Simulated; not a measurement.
Q: All-electron atom: Th IV in [Rn] 5f1 (the NIST ground configuration). Calculated with a radial shooting solver on a logarithmic mesh with Libxc functionals: Dirac Kohn-Sham, PBE, spin-unpolarised, spherical densities, finite nucleus; open shells fill j = l - 1/2 first; Fermi nuclear charge, rms radius 5.7848 fm.

Spin-orbit splittings of the eigenvalues, e(l+1/2) - e(l-1/2), with zeta = 2 splitting/(2l+1) and mean radii in bohr:

shell  occ.  splitting (eV)  zeta (eV)  <r> j=l-1/2  <r> j=l+1/2
2p        6            3433       2288      0.04746      0.05741
3p        6               ?          ?       0.1430       0.1610
3d       10           161.4      64.55       0.1390       0.1443
4p        6           202.6      135.1       0.3303       0.3663
4d       10           37.48      14.99       0.3643       0.3752
4f       14           9.554      2.730       0.3676       0.3732
5p        6           46.31      30.87       0.7294       0.8088
5d       10           6.779      2.712       0.9168       0.9456
5f        1          0.6323     0.1807        1.569        1.605
6p        6           7.727      5.151        1.724        1.932
6d        0          0.7214     0.2885        2.621        2.701
7p        0           1.599      1.066        3.891        4.236

Estimate the 3p splitting.

A: 786.2 eV (zeta = 524.1 eV).

Time and hardware: the run behind this took 0.23 s of wall time on one thread (processor not recorded).
